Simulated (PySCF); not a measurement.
2p core levels of Cu(SMe2)(OMe)

Compound: Cu(SMe2)(OMe), C₃H₉CuOS (singlet state).
Z-matrix (Å and degrees, PBE0-D3(BJ)/def2-SVP geometry), rows numbered from 1:
```
Cu
S   1  2.1723
C   2  1.8096  1  104.84
C   2  1.8088  1  105.02  3  -105.60
H   3  1.0983  2  110.98  1   -51.90
H   3  1.0993  2  109.74  1  -174.42
H   3  1.0979  2  106.75  1    67.11
H   4  1.0983  2  111.05  1    51.86
H   4  1.0994  2  109.74  1   174.40
H   4  1.0979  2  106.75  1   -67.16
O   1  1.7842  2  175.32  3    45.66
C  11  1.3716  1  125.63  3  -139.11
H  12  1.1168 11  114.51  1   -63.28
H  12  1.1133 11  110.81  1   177.81
H  12  1.1167 11  114.71  1    58.80
```

Method: delta-SCF UKS SCAN, pcX-2 on the ionised atom (unc-x2c-TZVPall on a metal), pcseg-1 elsewhere, spin-free X2C (PySCF 2.14.0). These are vertical core ionisation energies against the vacuum level, from separate self-consistent calculations with and without the core hole. The 2p values add to the ΔSCF energy of one spin-free hole a correction within the shell (spin–orbit coupling, ligand field). The splitting includes the ligand field, and 2p3/2 is the mean of two sublevels.

Give the 2p3/2 and 2p1/2 binding energies and the splitting.

| atom | environment | 2p3/2 (eV) | 2p1/2 (eV) | splitting (eV) | mean of the shell (eV) |
| --- | --- | --- | --- | --- | --- |
| Cu1 | copper bonded to O and S | 937.71 | 958.37 | 20.66 | 944.60 |

And the 1s levels of the other atoms?

C12 (carbon bonded to O and 3 H) 290.60 eV; C3/C4 (carbon bonded to S and 3 H) 291.76 eV; O11 (oxygen bonded to C and Cu) 535.19 eV; S2 (sulfur bonded to 2 C and Cu) 2478.43 eV.

One atom of each set of topologically equivalent atoms was ionised and stands for the set; in this conformer not all members are related by symmetry, and their own values weren't computed. Not every level is listed. The unrestricted hole states depart most from a pure doublet (⟨S²⟩ = 0.75; over 0.85 named) for C 1s of C3/C4 (0.90), which makes this value less certain. Satellites of the metal's 2p lines aren't described. Geometry: PBE0-D3(BJ)/def2-SVP; no solvent, vibrations or thermal averaging. Metal 2p energies of this one-determinant scheme are less reliable than its 1s energies.

A run of the PySCF calculation behind this (15 atoms in its input) took 88 s of wall time on one thread of Arm Neoverse V1, with a peak memory of 0.77 GiB. The host was shared with other jobs.
